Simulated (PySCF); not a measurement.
Match the calculated data to a structure.

All candidates are C5H8BFO2.

- Dipole: 2.54 D [PBE0/def2-SVPD]
- NMR, other nuclei: isotropic shieldings of nuclei other than C and H, by class: 70 (1 B), 207 (2 O), 302 (1 F) ppm [GIAO PBE0/pcSseg-1]
- Rotational structure: rotational constants A, B, C: 1.878, 1.083, 0.808 GHz [PBE0-D3(BJ)/def2-SVP]
- 1H NMR: chemical shifts (computed TMS as zero) by class: 6.57 (1 H), 6.25 (1 H), 5.18 (1 H), 5.00 (1 H), 3.64 (2 H), 1.47 (2 H) ppm [GIAO PBE0/pcSseg-1]
- UV, strongest line: among the 10 lowest singlet transitions: S2 at 5.64 eV (220 nm, f = 0.474) [TDDFT PBE0/def2-SVPD]
- Polarisability: 86.0 au [PBE0/def2-SVPD]
- 13C NMR: chemical shifts (computed TMS as zero) by class: 159.2 (1 C), 145.9 (1 C), 123.1 (1 C), 123.0 (1 C), 22.3 (1 C) ppm [GIAO PBE0/pcSseg-1]
- Couplings: largest of the computed one-bond spin–spin couplings (means over like bonds): 19F–13C -339.8, 13C–1H +200.7, 13C–1H +168.0, 13C–1H +167.9, 13C–1H +161.6, 13C–1H +120.9 (×2), 17O–1H -82.2 (×2), 13C–11B +68.2 Hz [B3LYP/pcJ-1, spin–dipole term left out for some pairs]

Gas-phase values; electronic properties from PySCF, density fitting. Levels stand in brackets. One conformer (not necessarily the lowest) at the PBE0-D3(BJ)/def2-SVP geometry, without solvent, vibrations or thermal averaging. NMR values are class means; diastereotopic atoms form classes of their own.

**Question.** Which candidate is it?
A. `F[C@@H]1COB(C2CC2)O1`
B. `C=C(/C=C/F)CB(O)O`
C. `OB(O)[C@]12C[C@](F)(C1)C2`
D. `C=C(/C=C\F)CB(O)O`
E. `C=C[C@@H]1COBO[C@@H]1F`

**Answer.** B. It is `C=C(/C=C/F)CB(O)O`. Numbering: `[CH2:1]=[C:2](/[CH:3]=[CH:4]/[F:5])[CH2:6][B:7]([OH:8])[OH:9]`. 5 carbons fall into 5 classes; from least to most shielded: vinylic C–F carbon [C4] (159.2 ppm), fully substituted alkene carbon [C2] (145.9 ppm), terminal =CH2 carbon [C1] (123.1 ppm), alkene CH carbon [C3] (123.0 ppm), sp3 carbon bound to boron [C6] (22.3 ppm). Hydrogen classes from least to most shielded: 1 H on a vinylic C–F carbon, C4 (6.57 ppm), 1 H on an alkene CH carbon, C3 (6.25 ppm), 1 H on a terminal =CH2 carbon, C1 (5.18 ppm), 1 H on a terminal =CH2 carbon, C1 (5.00 ppm), 2 H on 2 boron-bound oxygens, O8/O9 (3.64 ppm), 2 H on an sp3 carbon bound to boron, C6 (1.47 ppm). The other shieldings belong to: 70 ppm, three-coordinate boron [B7]; 207 ppm, boron-bound oxygen [O8/O9]; 302 ppm, vinyl fluorine [F5]. The couplings run between: -339.8 Hz, vinyl fluorine [F5] and vinylic C–F carbon [C4]; +200.7 Hz, vinylic C–F carbon [C4] and its hydrogen; +168.0 Hz, terminal =CH2 carbon [C1] and its hydrogen; +167.9 Hz, terminal =CH2 carbon [C1] and its hydrogen; +161.6 Hz, alkene CH carbon [C3] and its hydrogen; +120.9 Hz, sp3 carbon bound to boron [C6] and its hydrogen (with 1 like pair); -82.2 Hz, boron-bound oxygen [O8] and its hydrogen (with 1 like pair); +68.2 Hz, sp3 carbon bound to boron [C6] and three-coordinate boron [B7]. The optimised geometry has point group C1 and is an asymmetric top.

The others, at the same levels:
- `C=C[C@@H]1COBO[C@@H]1F` fails: its computed 13C shifts are 142.2 (1 C), 129.0 (1 C), 104.8 (1 C), 62.1 (1 C), 50.1 (1 C) ppm, 1H shifts are 6.00 (1 H), 5.60 (1 H), 5.59 (1 H), 5.40 (1 H), 4.23 (1 H), 4.08 (1 H), 3.68 (1 H), 2.17 (1 H) ppm and strongest line among the 10 lowest singlet transitions is S1 at 6.99 eV (177 nm, f = 0.308) (against S2 at 5.64 eV).
- `OB(O)[C@]12C[C@](F)(C1)C2` fails: its computed static isotropic polarisability is 75.9 au (against 86.0 au), rotational constant A is 3.876 GHz (against 1.878 GHz) and smallest rotational constant is 0.907 GHz (against 0.808 GHz).
- `F[C@@H]1COB(C2CC2)O1` fails: its computed 13C shifts are 111.7 (1 C), 75.8 (1 C), 6.9 (1 C), 6.5 (1 C), -6.4 (1 C) ppm, 1H shifts are 5.85 (1 H), 4.21 (1 H), 4.11 (1 H), 0.74 (1 H), 0.70 (1 H), 0.69 (1 H), 0.68 (1 H), 0.03 (1 H) ppm and strongest line among the 10 lowest singlet transitions is S3 at 8.09 eV (153 nm, f = 0.286) (against S2 at 5.64 eV).
- `C=C(/C=C\F)CB(O)O` fails: its computed 13C shifts are 152.8 (1 C), 147.3 (1 C), 126.9 (1 C), 122.7 (1 C), 25.1 (1 C) ppm, 1H shifts are 6.47 (1 H), 5.30 (1 H), 5.27 (1 H), 5.20 (1 H), 4.51 (2 H), 1.94 (2 H) ppm and smallest rotational constant is 0.915 GHz (against 0.808 GHz).

Each candidate is one conformer, not necessarily the lowest. Dipoles, sizes and rotational constants follow the conformer. The torsions of the flexible species, by atom-mapped SMILES:
- `[OH:1][B:2]([OH:3])[C@:4]12[CH2:5][C@:6]([F:7])([CH2:8]1)[CH2:9]2`: O1–B2–C4–C5 -65°, H–O1–B2–O3 0°, H–O3–B2–O1 0°
- `[F:1][C@@H:2]1[CH2:3][O:4][B:5]([CH:6]2[CH2:7][CH2:8]2)[O:9]1`: O4–B5–C6–C7 -143°

The conformers of `C=C(/C=C/F)CB(O)O`, `C=C[C@@H]1COBO[C@@H]1F` and `C=C(/C=C\F)CB(O)O` aren't listed.

One-bond C–F couplings are unscaled; at this level they come out some 30 % too large in size.

Wall time of the runs with 17 atoms in the input: PBE0/pcSseg-1 NMR shielding (4 runs), 27 to 29 s each; B3LYP/pcJ-1 indirect spin-spin coupling, 1.8 min; PBE0-D3(BJ)/def2-SVP geometry optimisation (3 runs), 1.8 to 2.9 min each; TDDFT PBE0/def2-SVPD (4 runs), 1.8 to 7.2 min each. They ran on one thread of Arm Neoverse V1 or Arm Neoverse V2. Each time covers all that its run computed. The hosts were shared with other jobs.
